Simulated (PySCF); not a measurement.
CdTe, singlet, geometry from GFN2-xTB (such geometries of metal compounds can be far from the true shape) (core potentials on Cd, Te), with bond 1-2 at 1.4 times its length. The active space takes the LUMO and only one of the two degenerate π HOMOs. It splits that pair and leaves out the σ bonding orbital, so its occupations don't measure how far the stretched bond is broken.

Here is a job for PySCF.
```python
from pyscf import gto, scf, mcscf, mrpt
import numpy

mol = gto.Mole()
mol.atom = '''
    Cd    0.00000000    0.00000000   -2.30527142
    Te    0.00000000    0.00000000    1.20275031
'''
mol.basis = 'def2-svp'
mol.ecp = {'Cd': 'def2-svp', 'Te': 'def2-svp'}
mol.verbose = 4
mol.build()

mf = scf.RHF(mol)
mf.kernel()
mc = mcscf.CASCI(mf, 2, 2)
mc.fix_spin_(ss=0.0)
mc.kernel()
occ = numpy.linalg.eigvalsh(mc.fcisolver.make_rdm1(mc.ci, mc.ncas, mc.nelecas))[::-1]
ss = mc.fcisolver.spin_square(mc.ci, mc.ncas, mc.nelecas)[0]
print('natural occupations', occ.round(4), ' <S^2>', round(ss, 4))
e2 = mrpt.NEVPT(mc).kernel()
print('E(NEVPT2) = %.10f' % (mc.e_tot + e2))
```

Task: What does this run give for the SCF-reference Mulliken (on the basis functions themselves) charges in atom order, number of basis functions, SCF-reference HOMO-LUMO gap, NEVPT2 correction, natural occupations of the active orbitals?

Result: 
```json
{
  "SCF-reference Mulliken (on the basis functions themselves) charges in atom order": "Cd1 0.20, Te2 -0.20",
  "number_of_basis_functions": "57",
  "SCF-reference HOMO-LUMO gap": "6.43 eV",
  "NEVPT2 correction": "-0.4727 Eh",
  "natural_occupations_of_the_active_orbitals": "1.95, 0.05"
}
```
